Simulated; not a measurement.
Results of a calculation; reference values are marked as such.
The uranium ion U67+, 25 electrons, occupied as [Ar] 3d7 (the NIST ground configuration). Level of theory: scalar-relativistic Kohn-Sham, PBE, spin-polarised, spherical densities, finite nucleus; open shells are filled with parallel spins first (spin-orbit coupling, left out, can overturn this in heavy ions); Fermi nuclear charge, rms radius 5.8571 fm (a radial shooting solver on a logarithmic mesh with Libxc functionals).

Normalised radial functions P(r) = r R(r), r in bohr:

r         2p down
0.001787   0.1002
0.002461   0.1662
0.003417   0.2776
0.004705   0.4534
0.006479   0.7288
0.008995   1.1556
0.01239    1.7466
0.01706    2.5050
0.02368    3.3565
0.03261    4.0203
0.04491    4.1718
0.06234    3.5311
0.08585    2.2846
0.1182     1.0244
0.1641     0.2678
0.226      0.0361
0.3113     0.0019
0.4321     0.0000

2p down: eigenvalue -22693 eV, 0 radial nodes, <r> = 0.0531 bohr, 90 % of the charge inside 0.0868 bohr.

The calculation behind this took 0.14 s on one thread (processor not recorded).
